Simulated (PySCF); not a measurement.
# Fm⁸⁰⁺ (fermium, charge +80) across methods

[Ar] 3d2, high-spin 3F determinant. All numbers are calculated (PySCF 2.14, the spin-free X2C one-electron Hamiltonian (Gaussian nucleus), in an uncontracted even-tempered set (16 s from 30 bohr⁻², ratio 2.5; 13 p from 38 bohr⁻², ratio 2.5; 7 d from 38 bohr⁻², ratio 2.5; 4 f from 130 bohr⁻², ratio 2.7; 3 g from 200 bohr⁻², ratio 2.7)).

| method | E (hartree) | mean ε 3p α (eV) | mean ε 3p β (eV) | mean ε 3d α (eV) | Σ⟨r²⟩ (bohr²) | ⟨S²⟩ |
| --- | --- | --- | --- | --- | --- | --- |
| PW91 | -26795.47 | -11840.6 | -11822.7 | -10812.7 | 0.2013 | 2.000 |
| PBE0 | -26792.66 | -11867.7 | -11844.6 | -10837.6 | 0.2014 | 2.000 |
| r2SCAN | -26792.74 | -11851.6 | -11830.6 | -10821.7 | 0.2013 | 2.000 |
| UHF | -26787.79076 | -11949.4 | -11910.6 | -10914.6 | 0.2014 | 2.000 |
| BLYP | -26795.78 | -11840.0 | -11821.9 | -10812.6 | 0.2013 | 2.000 |
| LDA | -26773.45 | -11836.3 | -11818.0 | -10806.8 | 0.2015 | 2.000 |

(1) Estimate the same row for PBE.

Spin-orbit coupling is strong in this species (close to jj coupling), so the high-spin LS determinant is a model state, not a physical level.

## Answers

(1) E (hartree) = -26793.96; mean ε 3p α (eV) = -11839.7; mean ε 3p β (eV) = -11821.8; mean ε 3d α (eV) = -10811.5; Σ⟨r²⟩ (bohr²) = 0.2013; ⟨S²⟩ = 2.000.
